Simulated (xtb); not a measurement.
xtb input:

```bash
xtb mol.xyz --gfn 2 --ohess tight --chrg 0 --uhf 1
```
mol.xyz:
```
17

C      2.92736278     0.14075674    -0.08021866
C      1.59470128    -0.41551295     0.37232490
C      0.40703677     0.32373353    -0.26941308
C     -0.87315001    -0.29339879     0.22899704
C     -2.06510038     0.41914131    -0.41501558
O     -3.30499090    -0.13726134     0.02208156
H      3.77972798    -0.34937932     0.38338085
H      3.02929913     1.20304727     0.10341111
H      1.51785470    -0.32279218     1.48941471
H      1.53731971    -1.45593454     0.12652524
H      0.51833725     0.21167231    -1.35340570
H      0.46051297     1.39769006    -0.07940631
H     -0.96988934    -0.14033408     1.32854567
H     -0.97409592    -1.33105270    -0.01393653
H     -2.07176054     0.26429630    -1.52848867
H     -2.10704202     1.52661269    -0.23515719
H     -3.33080983    -1.07307728    -0.19182905
```

Q: Which total energy does the run end on?

A: -20.28596 Eh (GFN2-xTB).
